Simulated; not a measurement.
`BB[SiH2]C` + H₂O → `C[SiH2]BO` + BH₃ at 500 K and 1 bar (formal hydrolysis of a B–B bond).

Computed with an electronic-structure code on PBE0-D4/def2-TZVP structures; ΔE is electronic, products minus reactants. CBS: MP2 limit from def2 TZ/QZ plus the TZ coupled-cluster correction, frozen cores. This one scheme is used for every species. Each species was taken in one conformer, which may not be the lowest.

| species | CCSD(T)/CBS energy (Eh) | H − E (kJ/mol) | S (J/(mol·K)) |
| --- | --- | --- | --- |
| `BB[SiH2]C` | -381.47767 | 274.0 | 424.8 |
| H₂O | -76.37941 | 73.2 | 206.3 |
| `C[SiH2]BO` | -431.35068 | 258.5 | 398.1 |
| BH₃ | -26.55200 | 86.8 | 208.8 |

H − E and S are ideal-gas, rigid-rotor, harmonic terms from PBE0-D4/def2-TZVP, for one conformer and one mirror image of each species. 1 Eh = 2625.50 kJ/mol, R = 8.31446 J/(mol·K).

Problem. By hand: ΔE, ΔH, ΔS and ΔG.

Solution. ΔE = (-431.35068) + (-26.55200) − (-381.47767) − (-76.37941) = -0.04560 Eh = -119.7 kJ/mol. Δ(H − E) = 258.5 + 86.8 − 274.0 − 73.2 = -1.9, so ΔH = -121.6 kJ/mol. ΔS = 398.1 + 208.8 − 424.8 − 206.3 = -24.2 J/(mol·K). ΔG = -121.6 − 500 × (-24.2)/1000 = -109.5 kJ/mol.

Problem. By hand: the equilibrium constant, and the temperature at which ΔG would vanish if ΔH and ΔS stayed fixed.

Solution. log₁₀ K = −ΔG/(RT ln 10) = 11.4. ΔG = 0 at ΔH/ΔS = 5025 K, far beyond where these terms or the molecules hold.

ΔH outweighs TΔS. A doubt of 5 kJ/mol in ΔE shifts log₁₀ K by 0.5 here. Other conformers and mirror images would add mixing entropy, several J/(mol·K) or more a flexible species. Modes under 60 cm⁻¹, often nearly free rotors, make the harmonic entropy too high. These are equilibria of isolated gas molecules and say nothing of rates. Largest T1 diagnostic: 0.013 (customary marks: 0.02 for closed shells, 0.045 for open ones).

Wall times of runs on species here (3 to 12 atoms): PBE0-D4/def2-TZVP relaxation (4 runs), 0.8 s to 1.8 min each; PBE0-D4/def2-TZVP vibrational analysis (4 runs), 0.8 s to 3.5 min each. They ran on 2 threads of Arm Neoverse V1 (where recorded). Some hosts were shared, and the program was a development build.
